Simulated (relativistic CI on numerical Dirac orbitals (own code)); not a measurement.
Energy levels of Rn⁶⁺

These numbers are calculated, not measured: Dirac-Coulomb-Breit CI, separate exchange-only KLI orbitals for each configuration, model QED (radiative potential, 1s self-energy scaled to tabulated hydrogen-like ionisation energies), unscaled Slater integrals (own radial code, finite nucleus).

Configurations in the expansion (outside the closed core [Xe] 4f14): 5d10 6s2, 5d10 6s 6p, 5d10 6p2, 5d10 6s 6d, 5d10 5f2, 5d10 6s 6f, 5d10 6d2, 5d10 6s 5f, 5d10 5f 6p, 5d10 6s 6g, 5d10 6s 7s, 5d9 6s2 5f, 5d10 6p 6d, 5d10 6s 7p, 5d9 6s2 6p, 5d10 6f2, 5d10 5f 6d, 5d10 5g2, 5d10 6p 6f, 5d10 6s 7d, 5d9 6s2 5g, 5d10 6s 8s, 5d10 5g 6p, 5d10 6s 5g, 5d10 6s 8p, 5d10 6g2, 5d10 6p 6g, 5d10 6s 8d, 5d10 5f 6f, 5d9 6s2 7s. Double excitations out of closed p, d and f shells are left out; levels of such configurations are missing from the list, as are those of other unlisted configurations, and high levels can miss mixing partners. These lack a partner that the ground configuration has and come out too high: 5d9 6s2 5f, 5d9 6s2 6p, 5d9 6s2 5g, 5d9 6s2 7s.

| No. | Configuration | Term | J | E (cm⁻¹) | % | Next component (%) | Landé g |
| --- | --- | --- | --- | --- | --- | --- | --- |
| 1 | 5d10 6s2 | 1S | 0 | 0 | 98 | 2 5d10 6p2 1S |  |
| 2 | 5d10 6s 6p | 3P° | 0 | 94035 | 100 |  |  |
| 3 | 5d10 6s 6p | 3P° | 1 | 102505 | 88 | 12 1P° | 1.438 |
| 4 | 5d10 6s 6p | 3P° | 2 | 143823 | 100 |  | 1.501 |
| 5 | 5d10 6s 6p | 1P° | 1 | 170346 | 85 | 12 3P° | 1.062 |
| 6 | 5d10 6p2 | 3P | 0 | 234141 | 79 | 20 1S |  |
| 7 | 5d10 6p2 | 1D | 2 | 270120 | 58 | 27 3P | 1.134 |
| 8 | 5d10 6p2 | 3P | 1 | 271463 | 100 |  | 1.501 |
| 9 | 5d10 6s 5f | 3F° | 2 | 295614 | 99 | 1 5d9 6s2 6p 3F° | 0.666 |
| 10 | 5d10 6s 5f | 3F° | 3 | 295931 | 99 | 1 5d9 6s2 6p 3F° | 1.083 |
| 11 | 5d10 6s 5f | 3F° | 4 | 296629 | 99 |  | 1.250 |
| 12 | 5d10 6s 5f | 1F° | 3 | 306026 | 98 | 1 5d10 6p 6d 1F° | 1.000 |
| 13 | 5d10 6s 6d | 3D | 2 | 307366 | 48 | 27 5d10 6p2 3P | 1.217 |
| 14 | 5d10 6s 6d | 3D | 1 | 307678 | 99 |  | 0.499 |
| 15 | 5d10 6s 6d | 3D | 2 | 312360 | 51 | 31 5d10 6p2 3P | 1.242 |
| 16 | 5d10 6s 6d | 3D | 3 | 313978 | 99 | 1 5d10 5f 6p 3D | 1.334 |
| 17 | 5d10 6s 6d | 1D | 2 | 338345 | 46 | 34 5d10 6p2 1D | 1.073 |
| 18 | 5d10 6p2 | 1S | 0 | 340750 | 71 | 18 3P |  |
| 19 | 5d10 6s 7s | 3S | 1 | 344658 | 100 |  | 2.002 |
| 20 | 5d10 6s 7s | 1S | 0 | 354880 | 91 | 7 5d10 6p2 1S |  |
| 21 | 5d9 6s2 6p | 3P° | 2 | 359903 | 62 | 26 3D° | 1.346 |
| 22 | 5d9 6s2 6p | 3F° | 3 | 363364 | 48 | 33 1F° | 1.099 |
| 23 | 5d10 6s 7p | 3P° | 0 | 389882 | 99 |  |  |
| 24 | 5d10 6s 7p | 3P° | 1 | 390730 | 74 | 23 1P° | 1.373 |
| 25 | 5d9 6s2 6p | 3F° | 2 | 396151 | 80 | 8 1D° | 0.753 |
| 26 | 5d9 6s2 6p | 3D° | 1 | 401909 | 44 | 42 3P° | 0.999 |
| 27 | 5d10 6s 7p | 3P° | 2 | 406898 | 96 | 1 5d9 6s2 6p 1D° | 1.489 |
| 28 | 5d10 5f 6p | 3G | 3 | 407870 | 71 | 21 1F | 0.827 |
| 29 | 5d10 6s 7p | 1P° | 1 | 409461 | 68 | 21 3P° | 1.122 |
| 30 | 5d9 6s2 6p | 3F° | 4 | 411188 | 99 |  | 1.250 |

Energies count from the lowest computed level; ° marks odd parity.

The mean weight of the leading LS term, summed over parents, in these 30 levels is 82 %, and that of the leading jj configuration (from the same eigenvectors) 89 %.

At this charge configurations can still be misplaced by up to about 7 % of their energy. Levels and lines within the n = 5 or 6 shells can be off by up to 10 % or somewhat more, and those that change n by about 2 %, since core polarisation is missing. Levels that differ in their count of f electrons can be misplaced by several ten thousand cm⁻¹, since the correlation energy of f electrons is missing or only estimated; rates across such gaps can be off by orders of magnitude.

LS names give the leading component of a level, which can be under half, so a name can repeat, a term be missing and a line seem to break the LS rules.

Cost: the run behind this took 3.4 s of wall time on one thread of Intel Xeon Platinum 8559C (Emerald Rapids). The host was shared with other jobs.
